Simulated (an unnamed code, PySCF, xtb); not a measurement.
Gas-phase reaction 4 R1 → 3 P1, each structure at its B3LYP-D3(BJ)/def2-SVP stationary point, reached from a drawn start (curvature not checked).
R1: C6H6 (SMILES c1ccccc1), charge 0, multiplicity 1.
P1: C8H8 (SMILES C12C3C4C1C1C2C3C41), charge 0, multiplicity 1.

```json
[
 {"level": "GFN1-xTB", "reaction energy (kcal/mol)": "148.42"},
 {"level": "GFN2-xTB", "reaction energy (kcal/mol)": "142.31"},
 {"level": "HF/cc-pVTZ", "reaction energy (kcal/mol)": "414.21"},
 {"level": "PBE-D3(BJ)/def2-TZVPP", "reaction energy (kcal/mol)": "353.03"},
 {"level": "BLYP/def2-TZVPP", "reaction energy (kcal/mol)": "430.12"},
 {"level": "BLYP-D3(BJ)/def2-TZVPP", "reaction energy (kcal/mol)": "423.98"},
 {"level": "BLYP-D4/def2-TZVPP", "reaction energy (kcal/mol)": "419.74"},
 {"level": "r2SCAN-D3(BJ)/def2-TZVPP", "reaction energy (kcal/mol)": "385.04"},
 {"level": "r2SCAN-D4/def2-TZVPP", "reaction energy (kcal/mol)": "384.73"},
 {"level": "B3LYP-D4/def2-TZVPP", "reaction energy (kcal/mol)": "405.88"},
 {"level": "PBE0-D4/def2-TZVPP", "reaction energy (kcal/mol)": "339.20"},
 {"level": "wB97M-V/def2-TZVPP", "reaction energy (kcal/mol)": "344.01"},
 {"level": "MP2/cc-pVDZ", "reaction energy (kcal/mol)": "360.24"},
 {"level": "MP2/cc-pVTZ", "reaction energy (kcal/mol)": "365.72"},
 {"level": "MP2/cc-pVQZ", "reaction energy (kcal/mol)": "365.70"},
 {"level": "SCS-MP2/cc-pVDZ", "reaction energy (kcal/mol)": "351.76"},
 {"level": "SCS-MP2/cc-pVTZ", "reaction energy (kcal/mol)": "358.97"},
 {"level": "SCS-MP2/cc-pVQZ", "reaction energy (kcal/mol)": "358.97"},
 {"level": "CCSD/cc-pVDZ", "reaction energy (kcal/mol)": "348.71"},
 {"level": "CCSD(T)/cc-pVDZ", "reaction energy (kcal/mol)": "353.49"}
]
```

P less R. No zero-point or thermal terms.

Correlated levels freeze the cores.

The values were computed with the unnamed code; PySCF for the D3/D4 terms; xtb for the GFN methods. Each number belongs to the level named beside it.
